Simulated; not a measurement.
Reactions of CH$_{7}$FSSi$_{2}$, SMILES `FC([SiH3])[SiH2]S`.

Gas-phase electronic energies from the program, PBE0-D4/def2-TZVP geometries. CCSD(T)/CBS is the MP2 limit (def2-TZVPP, def2-QZVPP) plus CCSD(T) − MP2 in def2-TZVPP, frozen cores. This one scheme is used for every species. Functionals use def2-TZVPP. B3LYP here is the variant with VWN-RPA as its local correlation; programs differ in this. For Mg outer-core shells are correlated without core-valence functions, which leaves a few kJ/mol of doubt a bond. Each species was taken in one conformer, which may not be the lowest.

```
                                                                reaction  PBE0-D4 (eV)  B3LYP-D4 (eV)  ωB97M-V (eV)
                 `FC([SiH3])[SiH2]S` + `OCS` → `SCO[SiH2]S` + `FC[SiH3]`         -1.13          -1.23         -1.18
`FC([SiH3])[SiH2]S` + `[OH][Mg][Cl]` → `[SiH3][O][Mg][Cl]` + `FC[SiH2]S`         -1.27          -1.34         -1.32
                             `FC([SiH3])[SiH2]S` → `FC[SiH3]` + `[SiH]S`          1.67           1.52          1.57
                 `FC([SiH3])[SiH2]S` + `C=N` → `C=N[SiH2]S` + `FC[SiH3]`         -0.46          -0.51         -0.48
         `FC([SiH3])[SiH2]S` + `FC1NCO1` → `FC1OCN1[SiH3]` + `FC[SiH2]S`         -0.57          -0.64         -0.61
                   `FC([SiH3])[SiH2]S` + H–F → `F[SiH2]C(F)[SiH3]` + H₂S         -0.61          -0.76         -0.75
                          `FC([SiH3])[SiH2]S` → `FC([SiH3])S` + `[SiH2]`          3.45           3.27          3.28
                                `FC([SiH3])[SiH2]S` → `C[SiH](F)[SiH2]S`         -2.61          -2.55         -2.52
                            `FC([SiH3])[SiH2]S` → `FC[SiH2]S` + `[SiH2]`          2.44           2.29          2.29
                     `FC([SiH3])[SiH2]S` + H₂S → `S[SiH2]S` + `FC[SiH3]`         -0.70          -0.66         -0.65
```

Task: Give the CCSD(T)/CBS values in the same order. (An estimate is asked.)

Result: The calculation gave: -1.19, -1.38, 1.61, -0.49, -0.62, -0.70, 3.33, -2.64, 2.33, -0.68 eV.

Largest T1 diagnostic: 0.016, for `[SiH]S`.

Wall times of runs on species here (2 to 12 atoms): PBE0-D4/def2-TZVPP single point (19 runs), 0.15 to 5.5 s each; B97M-V/def2-TZVPP single point (14 runs), 0.45 to 18 s each; wB97M-V/def2-TZVPP single point (19 runs), 0.55 to 23 s each; MP2/def2-QZVPP single point (13 runs), 7.5 to 43 s each; PBE0-D4/def2-TZVP relaxation (19 runs), 0.6 s to 2.9 min each; CCSD(T)/def2-TZVPP single point (19 runs), 0.25 s to 6 min each. They ran on 2 to 4 threads of various Arm Neoverse and Intel Xeon processors (where recorded). Some hosts were shared, so the times are rough. The program was a development build.
